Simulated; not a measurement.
Consider the ligand exchange at the Al–C bond: `F[CH2][Al]1[CH2][CH2]1` + NH₃ → `[NH2][Al]1[CH2][CH2]1` + `CF`.

Program: an electronic-structure code. Geometries: PBE0-D4/def2-TZVP. ΔE: electronic, gas phase. CBS: MP2 limit from def2 TZ/QZ plus the TZ coupled-cluster correction, frozen cores. This one scheme is used for every species. Functionals use def2-TZVPP. HSE06 is defined as in plane-wave codes. One conformer a species, not always the lowest. Close contacts that the SMILES don't draw, and that count in the energies: Al···F 2.09 Å in `F[CH2][Al]1[CH2][CH2]1`.

(1) Is it downhill or uphill in electronic energy at CCSD(T)/CBS, and by how much? (Estimate.)

(2) What do these levels give: r2SCAN0-D4, BHLYP-D4, CAM-B3LYP-D4, ωB97X-V, PBE0, r2SCANh, HSE06, MP2/def2-SVP, MP2/def2-QZVPP, SCS-MP2/def2-QZVPP, HF/CBS(def2), MP2/CBS(def2)? (Estimate.)

Largest T1 diagnostic among the species: 0.012.

Answers

(1) Computed: Downhill: ΔE = -115.6 kJ/mol.

(2) Computed: r2SCAN0-D4 -118.2, BHLYP-D4 -125.4, CAM-B3LYP-D4 -119.7, ωB97X-V -114.4, PBE0 -115.6, r2SCANh -114.6, HSE06 -115.6, MP2/def2-SVP -124.9, MP2/def2-QZVPP -120.1, SCS-MP2/def2-QZVPP -121.1, HF/CBS(def2) -137.2, MP2/CBS(def2) -119.6 kJ/mol.

From r2SCAN to r2SCAN0 (25 % exact exchange), in def2-TZVPP and without D4, ΔE moves by −6.7 kJ/mol. In def2-TZVPP, CCSD(T) changes the Hartree–Fock value by +20.6 kJ/mol (the triples alone add +3.8 kJ/mol) and MP2 changes it by +16.6 kJ/mol. At CCSD(T), def2-SVP lies −5.5 kJ/mol from the extrapolated value and def2-TZVPP −1.2 kJ/mol.

Wall-clock times of runs on species here (4 to 11 atoms): PBE0-D4/def2-TZVPP single point (4 runs), 0.46 to 2.3 s each; B3LYP-D4/def2-TZVPP single point (4 runs), 0.8 to 3.5 s each; PBE0-D4/def2-TZVP relaxation (4 runs), 2.4 to 33 s each; PBE0-D4/def2-TZVP vibrational analysis (4 runs), 7.5 s to 1.9 min each. They ran on 2 to 4 threads of AMD EPYC 7R13 or Intel Xeon Platinum 8488C (where recorded). Some hosts were shared, and the program was a development build.
